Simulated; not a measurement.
Reactions of `[NH2][Al]([OH])[CH2][SiH3]`.

Gas-phase electronic energies from the program, PBE0-D4/def2-TZVP geometries. CBS: MP2 limit from def2 TZ/QZ plus the TZ coupled-cluster correction, frozen cores. This one scheme is used for every species. DFT in def2-TZVPP. B3LYP here is the variant with VWN-RPA as its local correlation; programs differ in this. Elements past krypton have def2 core potentials. For As, Br, Cd, Sn outer-core shells are correlated without core-valence functions, which leaves a few kJ/mol of doubt a bond. Scalar relativity is left out up to krypton. One conformer a species, not always the lowest.

```json
{"reaction": "`[NH2][Al]([OH])[CH2][SiH3]` + `CC(=O)O` → `O=C(O)C[SiH3]` + `[CH3][Al]([NH2])[OH]`", "MP2/CBS(def2) (eV)": "0.19", "B3LYP-D4 (eV)": "0.18", "CCSD/CBS(def2) (eV)": "0.18", "B2PLYP (eV)": "0.18"}
{"reaction": "`[NH2][Al]([OH])[CH2][SiH3]` + `CO[SiH](Cl)Cl` → `CO[Si]([SiH3])(Cl)Cl` + `[CH3][Al]([NH2])[OH]`", "MP2/CBS(def2) (eV)": "0.16", "B3LYP-D4 (eV)": "0.03", "CCSD/CBS(def2) (eV)": "0.12", "B2PLYP (eV)": "0.10"}
{"reaction": "`[NH2][Al]([OH])[CH2][SiH3]` + `[AlH3]` → `[AlH2][CH2][SiH3]` + `[NH2][AlH][OH]`", "MP2/CBS(def2) (eV)": "-0.02", "B3LYP-D4 (eV)": "-0.01", "CCSD/CBS(def2) (eV)": "-0.01", "B2PLYP (eV)": "-0.03"}
{"reaction": "`[NH2][Al]([OH])[CH2][SiH3]` + `CBr` → `[SiH3]CCBr` + `[NH2][AlH][OH]`", "MP2/CBS(def2) (eV)": "0.57", "B3LYP-D4 (eV)": "0.57", "CCSD/CBS(def2) (eV)": "0.56", "B2PLYP (eV)": "0.56"}
{"reaction": "`[NH2][Al]([OH])[CH2][SiH3]` + H₂S → `[NH2][Al]([OH])[SH]` + `C[SiH3]`", "MP2/CBS(def2) (eV)": "-1.03", "B3LYP-D4 (eV)": "-1.00", "CCSD/CBS(def2) (eV)": "-1.01", "B2PLYP (eV)": "-1.04"}
{"reaction": "`[NH2][Al]([OH])[CH2][SiH3]` + `[OH][Cd][OH]` → `[OH][Cd][O][SiH3]` + `[CH3][Al]([NH2])[OH]`", "MP2/CBS(def2) (eV)": "-1.00", "B3LYP-D4 (eV)": "-1.02", "CCSD/CBS(def2) (eV)": "-1.03", "B2PLYP (eV)": "-1.07"}
{"reaction": "`[NH2][Al]([OH])[CH2][SiH3]` + `[AsH3]` → `[SiH3][AsH2]` + `[CH3][Al]([NH2])[OH]`", "MP2/CBS(def2) (eV)": "-0.22", "B3LYP-D4 (eV)": "-0.22", "CCSD/CBS(def2) (eV)": "-0.21", "B2PLYP (eV)": "-0.23"}
{"reaction": "`[NH2][Al]([OH])[CH2][SiH3]` + H₂ → `[NH2][AlH][OH]` + `C[SiH3]`", "MP2/CBS(def2) (eV)": "0.00", "B3LYP-D4 (eV)": "-0.10", "CCSD/CBS(def2) (eV)": "-0.12", "B2PLYP (eV)": "-0.16"}
{"reaction": "`[NH2][Al]([OH])[CH2][SiH3]` + `C=CCS` → `[NH2][Al]([OH])[SH]` + `C=CCC[SiH3]`", "MP2/CBS(def2) (eV)": "-1.04", "B3LYP-D4 (eV)": "-1.00", "CCSD/CBS(def2) (eV)": "-1.04", "B2PLYP (eV)": "-1.00"}
{"reaction": "`[NH2][Al]([OH])[CH2][SiH3]` + `[NH2][Sn][OH]` → `[NH2][Sn][O][SiH3]` + `[CH3][Al]([NH2])[OH]`", "MP2/CBS(def2) (eV)": "-1.05", "B3LYP-D4 (eV)": "-1.08", "CCSD/CBS(def2) (eV)": "-1.07", "B2PLYP (eV)": "-1.08"}
```

(1) Give the CCSD(T)/CBS values in the same order. (An estimate is asked.)

Largest T1 diagnostic: 0.017, for `[OH][Cd][OH]`.

## Answers

(1) The calculation gave: 0.18, 0.11, -0.01, 0.57, -1.00, -0.99, -0.21, -0.06, -1.03, -1.04 eV.

Wall times of runs on species here (2 to 15 atoms): PBE0-D4/def2-TZVPP single point (23 runs), 0.05 to 19 s each on 2 to 4 threads; B3LYP-D4/def2-TZVPP single point (23 runs), 0.1 to 32 s each on 2 to 4 threads; PBE0-D4/def2-TZVP relaxation (23 runs), 0.15 to 83 s each on 2 to 4 threads, plus one NVIDIA H100 GPU for one of the runs; CCSD(T)/def2-TZVPP single point (23 runs), 0.1 s to 14 min each on 2 to 4 threads, plus one NVIDIA H100 GPU for one of the runs; PBE0-D4/def2-TZVP vibrational analysis (20 runs), 0.15 s to 3.4 min each on 2 to 4 threads. They ran on various AMD EPYC, Arm Neoverse and Intel Xeon processors (where recorded). Some hosts and some GPUs were shared with other jobs. The program was a development build.
